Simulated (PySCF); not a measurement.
GaH6NO3, neutral, multiplicity 1. Atoms are numbered in the order given.

```xyz
11

Ga     0.0000     0.0000     0.1930
O      1.5897     0.8357     0.4596
H      2.1882     0.3177     1.0116
O     -0.0711    -1.7946     0.4596
H     -0.8190    -2.0539     1.0116
O     -1.5186     0.9589     0.4596
H     -1.3692     1.7362     1.0116
N      0.0000     0.0000    -1.9019
H     -0.8016     0.5325    -2.2449
H     -0.0604    -0.9605    -2.2449
H      0.8620     0.4280    -2.2449
```

Geometry: B3LYP-D3(BJ)/def2-SVP. The structure was generated by enumeration; whether it is a known compound was not checked. Other conformers were not sampled.

These are KT2/pcSseg-1 in PySCF values and carry that method's errors.

GIAO shieldings, no solvent; atoms alike by connectivity are averaged. δ = σ(ref) − σ: ¹⁷O against H2O (σ = 330.4 ppm); ¹H against TMS (σ = 31.47 ppm); ¹⁵N against NH3 (σ = 266.2 ppm), references at their B3LYP-D3(BJ)/def2-TZVP geometries, non-relativistic.

Computed chemical shifts:
| nucleus | atoms | count | δ (ppm) |
|---|---|---|---|
| ¹⁷O | O2, O4, O6 | 3 | 28.3 |
| ¹H | H9, H10, H11 | 3 | 2.21 |
| ¹H | H3, H5, H7 | 3 | 0.57 |
| ¹⁵N | N8 | 1 | 41.5 |
